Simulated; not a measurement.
Reactions of `C[SiH](Cl)C#C[Si](F)(F)Cl`.

Computed with an electronic-structure code on PBE0-D4/def2-TZVP structures; ΔE is electronic, products minus reactants. CCSD(T)/CBS is the MP2 limit (def2-TZVPP, def2-QZVPP) plus CCSD(T) − MP2 in def2-TZVPP, frozen cores. This one scheme is used for every species. Each species was taken in one conformer, which may not be the lowest.

(1) Order these by ΔE at CCSD(T)/CBS, lowest first. (Estimate.)
A. `C[SiH](Cl)C#C[Si](F)(F)Cl` + `O[SiH3]` → `F[Si](F)(Cl)O[SiH3]` + `C#C[SiH](C)Cl`
B. `C[SiH](Cl)C#C[Si](F)(F)Cl` + `S[SiH2]Cl` → `F[Si](F)(Cl)S[SiH2]Cl` + `C#C[SiH](C)Cl`
C. `C[SiH](Cl)C#C[Si](F)(F)Cl` + HCl → `C[SiH](Cl)Cl` + `C#C[Si](F)(F)Cl`
D. `C[SiH](Cl)C#C[Si](F)(F)Cl` + `S[SiH2]Cl` → `C[SiH](Cl)S[SiH2]Cl` + `C#C[Si](F)(F)Cl`
E. `C[SiH](Cl)C#C[Si](F)(F)Cl` + BH₃ → `B[SiH](C)Cl` + `C#C[Si](F)(F)Cl`

Largest T1 diagnostic: 0.012, for `C#C[Si](F)(F)Cl`.

Answers

(1) A (-97.3 kJ/mol), C (-64.3 kJ/mol), D (-34.3 kJ/mol), B (-23.2 kJ/mol), E (+59.5 kJ/mol).

Wall-clock times of runs on species here: PBE0-D4/def2-TZVP vibrational analysis (10 runs), 1.5 s to 2.7 min each. They ran on 2 to 4 threads of Arm Neoverse V2 or Intel Xeon Platinum 8259CL (where recorded), plus one NVIDIA H100 GPU for one of the runs. Some shared hosts and GPUs; development build.
